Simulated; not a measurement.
Program: an electronic-structure code.

Input:

```yaml
crystal:
  periodic: [false, false, false]
  atoms:
    - { symbol: Al, position_ang: [-0.056651, 0.000346, -0.030539] }
    - { symbol: F, position_ang: [-0.003108, -0.413887, 1.585352] }
    - { symbol: F, position_ang: [1.365005, 0.417613, -0.798874] }
    - { symbol: "N", position_ang: [-1.582246, -0.000164, -0.911789] }
    - { symbol: H, position_ang: [-2.487612, -0.249778, -0.510966] }
    - { symbol: H, position_ang: [-1.677987, 0.24587, -1.898184] }
basis:
  gaussian: { orbitals: def2-SVP }
hamiltonian:
  xc: pbe
md:
  timestep: 1.0
  n_steps: 25
  ensemble: nvt_langevin
  temperature: 3000.0
  initial_velocities: maxwell_boltzmann
  seed: 940343
  friction: 0.001
  temperature_schedule: [{ n_steps: 500, end_temperature: 100.0 }]
```

Run as:

```bash
$ dft run input.yaml --threads 1 --pin off --max-ram 2048MiB --backend cpu --events-out ev --progress --plain --runs-dir out
```

Task: What does the program answer?

Result: The program refused the input.

```
Error: invalid value for `md.temperature_schedule`: takes 500 steps (the sum of its n_steps), more than the run's md.n_steps: 25 — raise that, or shorten the schedule
```

Time and hardware: the PBE/def2-SVP dynamics run behind this (6 atoms in its input) lasted 0.03 s of wall time on one thread of Arm Neoverse V1. The host was shared with other jobs. The program was a development build.
